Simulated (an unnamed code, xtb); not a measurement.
Ligand exchange: Cl2 + NaI → ICl + NaCl

Species: Cl2 (chlorine), singlet; NaI (Sodium Iodide), singlet; ICl (iodine monochloride), singlet; NaCl, singlet. The partners trade Cl for I: Cl–Cl and Na–I bonds give way to Cl–I and Na–Cl.

Shapes, held fixed at every level: PBE0-D4/def2-TZVP. Programs: unnamed code, xtb 6.7.1. The zero-point and thermal change to 298 K, harmonic and unscaled (PBE0-D4/def2-TZVP), is -0.4 kJ/mol.

(1) Estimate ΔH(298 K) of this reaction.

## Answers

(1) The highest level, CCSD(T)/def2-TZVPP, gives ΔH(298 K) = -63.2 kJ/mol; the levels span -65.7 to -29.0. The column of differences is taken from that level and isn't an error. No measured value is set beside it here. For atoms past krypton def2 sets carry core potentials with scalar relativity. Outer-core shells of I, Na are correlated in most correlated rows, in sets that cover them unevenly. Core time is wall time times threads, on shared x86 and Arm servers, and rough.

| level | kind | ΔH(298 K) (kJ/mol) | less CCSD(T)/def2-TZVPP | core time (sum over the molecules) |
| --- | --- | --- | --- | --- |
| GFN2-xTB | semi-empirical | -29.0 | +34.2 | – |
| PBE-D4/def2-TZVPP | GGA | -63.1 | +0.1 | 6.7 s |
| r2SCAN0-D4/def2-TZVPP | global hybrid | -63.0 | +0.2 | 11 s |
| wB97M-V/def2-TZVPP | range-separated hybrid | -63.9 | -0.7 | 22 s |
| wB97X-V/def2-TZVPP | range-separated hybrid | -65.7 | -2.5 | 17 s |
| CCSD(T)/def2-SVP | coupled cluster or CI | -52.6 | +10.6 | 4.2 s |
| CCSD/def2-SVP | coupled cluster or CI | -52.8 | +10.4 | – |
| CCSD(T)/def2-TZVPP | coupled cluster or CI | -63.2 | 0.0 | 14 s |

Time and hardware: 40 timed runs behind this, on 1 to 2 threads of various AMD EPYC and Intel Xeon processors (where recorded). Of these: PBE0-D4/def2-TZVP vibrational analysis in the unnamed code (4 runs, 2 atoms), 4.2 to 8.5 s each on 2 threads. The times give a sense of scale, and aren't a controlled comparison. Some hosts were shared with other jobs. The unnamed code was a development build.
